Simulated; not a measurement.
Consider the formal exchange of groups at a C–Si bond: `C[Si](C)(F)F` + `C[O][Mg][CH3]` → `C[CH2][Mg][O]C` + `C[SiH](F)F`.

Isolated molecules relaxed with PBE0-D4/def2-TZVP; ΔE leaves out vibrations. CCSD(T)/CBS is the MP2 limit (def2-TZVPP, def2-QZVPP) plus CCSD(T) − MP2 in def2-TZVPP, frozen cores. DFT in def2-TZVPP. For Mg outer-core shells are correlated without core-valence functions, which leaves a few kJ/mol of doubt a bond. One conformer a species, not always the lowest.

CCSD(T)/CBS gives +19.0 kcal/mol.

(1) Another level gave +19.6 kcal/mol. Which?
A. RPA@PBE/def2-TZVPP
B. LC-ωPBE/def2-TZVPP
C. B97M-V/def2-TZVPP
D. CCSD(T)/def2-TZVPP

Largest T1 diagnostic among the species: 0.011.

Results:

(1) B. LC-ωPBE 19.6, B97M-V 20.7, CCSD(T)/def2-TZVPP 18.6, RPA@PBE/def2-TZVPP 16.9 kcal/mol.

From BLYP to BHLYP (50 % exact exchange), in def2-TZVPP and without D4, ΔE moves by +0.8 kcal/mol. In def2-TZVPP, CCSD(T) changes the Hartree–Fock value by +0.8 kcal/mol (the triples alone add +0.1 kcal/mol) and MP2 changes it by +1.0 kcal/mol. Leaving LDA and LC-ωPBE aside and taking each functional with its dispersion term where it has one, the values, not all of them listed here, spread over 2.1 kcal/mol, from B2PLYP to B97M-V. LDA lies +0.8 kcal/mol from PBE without D4.

CCSD(T)/CBS has its own doubt, a few kJ/mol and more with outer-core shells, so smaller differences from it don't rank the levels.

Wall-clock times of runs on species here (8 to 13 atoms): LC-wPBE/def2-TZVPP single point, 2.2 s on 4 threads; CCSD(T)/def2-TZVPP single point (4 runs), 13 s to 5.1 min each on 2 to 4 threads, plus one NVIDIA H100 GPU for one of the runs. They ran on AMD EPYC 7R13 or Arm Neoverse V2 (where recorded). Some hosts and some GPUs were shared, and the program was a development build.
